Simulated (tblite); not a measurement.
Record of a relaxation.

Species: C4H6BrN.
Atom-mapped SMILES: `[H]/[N:6]=[CH:5]\[C:3](=[CH:2]/[CH3:1])[Br:4]` (hydrogens: H7, H8, H9 on C1; H10 on C2; H11 on C5; H12 on N6)

Computed with GFN2-xTB (tblite), gas phase: L-BFGS steps from a force-field or distance-geometry start until the largest atomic force falls under 0.01 eV/Å. 9 of its 20 geometries are shown.

Step 0: E = -505.1894 eV, largest atomic force 2.702 eV/Å
```
atom  x, y, z in Å  |  force x, y, z in eV/Å
C1      1.790    0.114   -0.317   -0.473   0.194   0.082
C2      0.493    0.885   -0.272    0.535  -0.153   0.093
C3     -0.731    0.442    0.032    0.499  -1.357   0.171
Br4    -2.192    1.644    0.014   -0.238   0.211   0.007
C5     -1.045   -0.976    0.374   -1.802  -0.413   0.269
N6     -2.213   -1.459    0.653    2.317   1.265  -0.577
H7      1.683   -0.941   -0.088   -0.098   0.017   0.007
H8      2.220    0.203   -1.315    0.000   0.070   0.023
H9      2.499    0.544    0.396   -0.126   0.041  -0.119
H10     0.615    1.937   -0.493    0.002   0.050  -0.064
H11    -0.200   -1.677    0.370   -0.442   0.364   0.028
H12    -2.917   -0.715    0.621   -0.174  -0.289   0.079
```

Step 2: E = -505.2873 eV, largest atomic force 0.353 eV/Å
```
atom  x, y, z in Å  |  force x, y, z in eV/Å
C1      1.782    0.117   -0.316    0.020  -0.042  -0.016
C2      0.500    0.880   -0.269    0.089   0.012   0.081
C3     -0.717    0.415    0.034    0.286  -0.204  -0.030
Br4    -2.197    1.648    0.014    0.063  -0.043   0.010
C5     -1.056   -0.976    0.374    0.063   0.136  -0.095
N6     -2.190   -1.439    0.647    0.159   0.131  -0.027
H7      1.680   -0.941   -0.088   -0.109   0.049   0.005
H8      2.220    0.205   -1.313   -0.044   0.062   0.075
H9      2.495    0.545    0.393   -0.100   0.046  -0.081
H10     0.615    1.937   -0.495   -0.051  -0.112  -0.004
H11    -0.212   -1.668    0.371   -0.199   0.111   0.029
H12    -2.920   -0.724    0.623   -0.176  -0.146   0.054
```

Step 5: E = -505.2990 eV, largest atomic force 0.144 eV/Å
```
atom  x, y, z in Å  |  force x, y, z in eV/Å
C1      1.783    0.115   -0.317    0.033  -0.004   0.006
C2      0.510    0.879   -0.264    0.068   0.025  -0.024
C3     -0.701    0.407    0.031   -0.095   0.107  -0.020
Br4    -2.189    1.643    0.015    0.105  -0.038  -0.002
C5     -1.052   -0.967    0.367   -0.038  -0.009   0.007
N6     -2.183   -1.431    0.645   -0.053  -0.017   0.013
H7      1.671   -0.939   -0.087   -0.055  -0.026   0.011
H8      2.218    0.210   -1.310    0.020   0.021  -0.048
H9      2.490    0.550    0.388    0.044   0.038   0.029
H10     0.611    1.931   -0.495    0.018   0.040  -0.011
H11    -0.223   -1.663    0.373    0.035  -0.058   0.009
H12    -2.933   -0.737    0.627   -0.079  -0.078   0.029
```

Step 7: E = -505.3012 eV, largest atomic force 0.072 eV/Å
```
atom  x, y, z in Å  |  force x, y, z in eV/Å
C1      1.786    0.114   -0.317    0.000   0.027   0.002
C2      0.514    0.880   -0.263   -0.006   0.041  -0.039
C3     -0.699    0.411    0.028   -0.042  -0.057   0.013
Br4    -2.181    1.640    0.015    0.011   0.051  -0.008
C5     -1.054   -0.965    0.366    0.006  -0.018   0.015
N6     -2.184   -1.430    0.646   -0.042  -0.031   0.009
H7      1.665   -0.939   -0.086   -0.004   0.007  -0.001
H8      2.218    0.212   -1.312    0.025  -0.011  -0.018
H9      2.491    0.553    0.388    0.051  -0.007   0.020
H10     0.612    1.932   -0.496    0.050   0.049  -0.009
H11    -0.225   -1.665    0.374   -0.016   0.000   0.001
H12    -2.942   -0.745    0.630   -0.034  -0.051   0.016
```

Step 10: E = -505.3028 eV, largest atomic force 0.054 eV/Å
```
atom  x, y, z in Å  |  force x, y, z in eV/Å
C1      1.788    0.117   -0.317   -0.007   0.014  -0.008
C2      0.515    0.884   -0.266    0.018  -0.006   0.004
C3     -0.699    0.410    0.027    0.029   0.005  -0.004
Br4    -2.175    1.644    0.014   -0.024   0.038  -0.004
C5     -1.057   -0.966    0.367   -0.022   0.008  -0.002
N6     -2.187   -1.433    0.647    0.019  -0.016   0.003
H7      1.661   -0.937   -0.086    0.020   0.049  -0.008
H8      2.221    0.212   -1.313    0.006  -0.013   0.035
H9      2.496    0.553    0.390   -0.015  -0.028  -0.029
H10     0.617    1.938   -0.498   -0.001  -0.030   0.005
H11    -0.227   -1.667    0.375   -0.023   0.003   0.004
H12    -2.952   -0.756    0.634    0.000  -0.023   0.003
```

Step 12: E = -505.3031 eV, largest atomic force 0.034 eV/Å
```
atom  x, y, z in Å  |  force x, y, z in eV/Å
C1      1.788    0.118   -0.317    0.002  -0.003  -0.004
C2      0.515    0.884   -0.267    0.000  -0.011   0.012
C3     -0.697    0.410    0.027   -0.017   0.030   0.000
Br4    -2.174    1.648    0.013   -0.002   0.010  -0.002
C5     -1.058   -0.966    0.367   -0.002   0.014  -0.007
N6     -2.187   -1.435    0.648    0.008  -0.003   0.002
H7      1.661   -0.934   -0.086    0.011   0.000   0.001
H8      2.223    0.212   -1.312    0.013  -0.002  -0.001
H9      2.497    0.552    0.389   -0.002  -0.003  -0.006
H10     0.619    1.938   -0.498   -0.011  -0.016   0.003
H11    -0.230   -1.667    0.376   -0.005  -0.002   0.002
H12    -2.955   -0.761    0.635    0.004  -0.013   0.001
```

Step 14: E = -505.3032 eV, largest atomic force 0.021 eV/Å
```
atom  x, y, z in Å  |  force x, y, z in eV/Å
C1      1.788    0.118   -0.317    0.003  -0.007   0.000
C2      0.516    0.884   -0.267   -0.010  -0.002   0.003
C3     -0.698    0.411    0.027   -0.014   0.000   0.004
Br4    -2.174    1.649    0.013    0.001   0.007  -0.002
C5     -1.059   -0.965    0.367    0.005   0.006  -0.002
N6     -2.187   -1.436    0.648    0.001   0.002  -0.001
H7      1.661   -0.933   -0.086    0.006  -0.020   0.003
H8      2.224    0.212   -1.312    0.008   0.002  -0.011
H9      2.498    0.552    0.388    0.006   0.008   0.005
H10     0.619    1.937   -0.498   -0.004   0.003   0.000
H11    -0.231   -1.667    0.376    0.001   0.009  -0.002
H12    -2.956   -0.763    0.636   -0.003  -0.007   0.002
```

Step 17: E = -505.3033 eV, largest atomic force 0.013 eV/Å
```
atom  x, y, z in Å  |  force x, y, z in eV/Å
C1      1.789    0.118   -0.318   -0.001  -0.003   0.002
C2      0.515    0.883   -0.266    0.004  -0.002  -0.005
C3     -0.699    0.412    0.027    0.007  -0.002   0.000
Br4    -2.174    1.651    0.013    0.000   0.003   0.000
C5     -1.059   -0.964    0.367   -0.005  -0.002   0.003
N6     -2.187   -1.436    0.648   -0.003  -0.002  -0.001
H7      1.663   -0.934   -0.086    0.006  -0.001  -0.002
H8      2.225    0.212   -1.312   -0.006   0.000   0.006
H9      2.498    0.552    0.388   -0.005   0.001  -0.002
H10     0.618    1.937   -0.498    0.000  -0.001   0.001
H11    -0.231   -1.666    0.376    0.008   0.010  -0.004
H12    -2.956   -0.765    0.636   -0.005  -0.001   0.001
```

Step 19: E = -505.3033 eV, largest atomic force 0.008 eV/Å
```
atom  x, y, z in Å  |  force x, y, z in eV/Å
C1      1.789    0.117   -0.317   -0.002   0.002   0.001
C2      0.515    0.883   -0.266    0.003  -0.003  -0.001
C3     -0.699    0.412    0.027    0.001   0.006  -0.001
Br4    -2.174    1.653    0.013    0.005  -0.003   0.001
C5     -1.060   -0.964    0.367   -0.004   0.000   0.000
N6     -2.187   -1.437    0.648   -0.002  -0.002   0.000
H7      1.664   -0.935   -0.086    0.004   0.007  -0.002
H8      2.225    0.212   -1.312   -0.006  -0.002   0.005
H9      2.498    0.552    0.388   -0.006  -0.003  -0.001
H10     0.618    1.936   -0.498    0.003  -0.006   0.000
H11    -0.230   -1.664    0.375    0.005   0.003  -0.001
H12    -2.957   -0.766    0.637   -0.001   0.000   0.000
```

Problem. Summarise the path.

Solution. The energy falls by 0.1139 eV from step 0 to step 19; nine tenths of that is first reached at step 3. It falls at every step. The largest force goes from 2.702 to 0.008 eV/Å. Among the bonds C5=N6 changes most, from 1.294 to 1.254 Å; the atoms move by 0.030 Å rms after alignment.

Problem. Follow the three bonds and two angles with the largest change from start to end.

Solution. 
```tsv
step	E above end (eV)	largest force (eV/Å)	C5=N6 (Å)	C3–Br4 (Å)	C3–C5 (Å)	C5–N6–H12 (°)	C2–C3–C5 (°)
0	0.1139	2.702	1.294	1.892	1.492	110.0	124.0
1	0.0566	2.338	1.229	1.915	1.487	112.3	126.0
2	0.0160	0.353	1.255	1.927	1.471	112.4	126.2
3	0.0101	0.199	1.256	1.934	1.464	112.9	126.7
4	0.0064	0.174	1.255	1.937	1.458	113.5	127.1
5	0.0043	0.144	1.254	1.935	1.458	114.0	127.2
6	0.0028	0.093	1.254	1.929	1.459	114.4	127.1
7	0.0021	0.072	1.254	1.925	1.461	114.6	127.1
8	0.0015	0.068	1.254	1.922	1.462	114.8	127.1
9	0.0010	0.065	1.254	1.922	1.462	115.0	127.2
10	0.0006	0.054	1.254	1.924	1.462	115.2	127.4
11	0.0003	0.031	1.254	1.926	1.462	115.3	127.5
12	0.0002	0.034	1.254	1.927	1.463	115.3	127.6
13	0.0001	0.026	1.254	1.927	1.463	115.3	127.5
14	0.0001	0.021	1.254	1.927	1.463	115.3	127.5
15	0.0001	0.018	1.254	1.926	1.463	115.3	127.4
16	0.0000	0.015	1.254	1.926	1.463	115.3	127.4
17	0.0000	0.013	1.254	1.927	1.462	115.3	127.4
18	0.0000	0.011	1.254	1.927	1.462	115.3	127.4
19	0.0000	0.008	1.254	1.927	1.462	115.4	127.4
```

What follows is the cost of the whole relaxation. On one thread of an Intel Xeon, no GPU (shared host), this took 0.15 s wall.
